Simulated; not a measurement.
Polarisability of neutral nitrogen, [He] 2s2 2p3, at imaginary frequency. Method: non-relativistic Kohn-Sham, PBE, spin-unpolarised, spherical densities, point nucleus; computed with a radial shooting solver on a logarithmic mesh with Libxc functionals. Response by self-consistent Sternheimer equations with the Hartree and adiabatic LDA kernel.

w (hartree),alpha1(iw) (bohr^3)
0.00266,9.197
0.0143,9.186
0.0360,9.128
0.0697,8.945
0.118,8.528
0.186,7.773
0.280,6.662
0.413,5.297
0.605,3.863
0.892,2.554
1.35,1.505
2.12,0.7676
3.59,0.3210
6.94,0.09954
17.5,0.01839

Static values: alpha1 = 9.197 bohr^3 (1.363 angstrom^3; uncoupled 11.43). C6 = 32.24, triple-dipole C9 = 208.9 atomic units. One-pole (London) frequency 4 C6 / (3 alpha1^2) = 0.508 hartree, against 0.261 for minus the highest occupied eigenvalue. Recommended static value: 7.4 bohr^3 (Schwerdtfeger and Nagle, 2023 table).

Beside tabulated values, note that spin-unpolarised runs miss the spin-polarisation part of the exchange energy of open shells.

Run time: the run behind this took 0.21 s of wall time on one thread (processor not recorded).
